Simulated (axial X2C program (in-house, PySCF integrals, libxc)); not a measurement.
# Which molecule has these constants?

Computed with an axial X2C code built on PySCF integrals, spin-free (one-electron X2C) or two-component (2c: spin–orbit coupling with atomic mean-field Coulomb and Gaunt terms, which also bring small scalar terms), in Dyall basis sets with cores contracted in-house; open shells are unrestricted.

A two-component PBE0 calculation in a Dyall 3-zeta basis gave Re = 1.663 Å, ωe = 1093.6 cm⁻¹, De = 5.91 eV, dipole magnitude 1.36 D, Ω = 0.

**Question.** Which molecule is it?
A. PtC
B. CsC
C. PbC
D. AuC
E. AtC

**Answer.** A. The others have PbC 2.107 Å and 529.8 cm⁻¹ (Ω = 2); AuC 1.831 Å and 726.5 cm⁻¹ (Ω = 1/2); CsC 2.707 Å and 311.2 cm⁻¹ (Ω = 3/2); AtC 2.140 Å and 578.2 cm⁻¹ (Ω = 1/2).

Each entry is the lowest single determinant of a limited PBE0 search at one distance. De goes to single-determinant-based atoms at the same level (for ions the charge split of lowest energy) and is withheld (n/a) where an atom does not fit its ground term or J level. Main or longest-lived isotopes. One determinant is a doubtful description, or other states lie close, for PbC, CsC; these need not be ground states, and all values refer to the states named. Some open-shell Ω = 0 determinants are out of reach, so the Ω given for PbC need not be the lowest component. With several unpaired electrons the Ω given is that of one determinant, not necessarily of the lowest component. Some light 2c atoms are not at their ground J level, so De misses part of their lowering (0.04 eV or less). The functionals have no current term, which raises determinants with orbital currents.

Time and hardware: 5 timed runs behind this (inputs of 2 atoms) needed 6.6 to 79 s of wall time each (median 12 s), on 1 to 2 threads of various AMD EPYC, Arm Neoverse and Intel Xeon processors. The hosts were shared with other jobs, which can slow a run.
